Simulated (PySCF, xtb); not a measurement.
C2H4FNOSi, SMILES FC[SiH2]N=C=O.

xtb 6.7.1 with GFN2-xTB at its own geometry gives an orbital gap of 5.20 eV and a dipole moment of 3.51 D.

Geometry optimised at B3LYP-D3(BJ)/def2-SVP. The structure was generated by enumeration, and PubChem lists no compound with its InChIKey, so it may never have been made. Other conformers were not sampled.

**Question.** What does B3LYP/def2-TZVP in PySCF give? (The exact figures need the calculation; the answer reports its results.)

**Answer.** gap 8.18 eV (levels -8.27 and -0.09 eV), dipole 3.05 D.
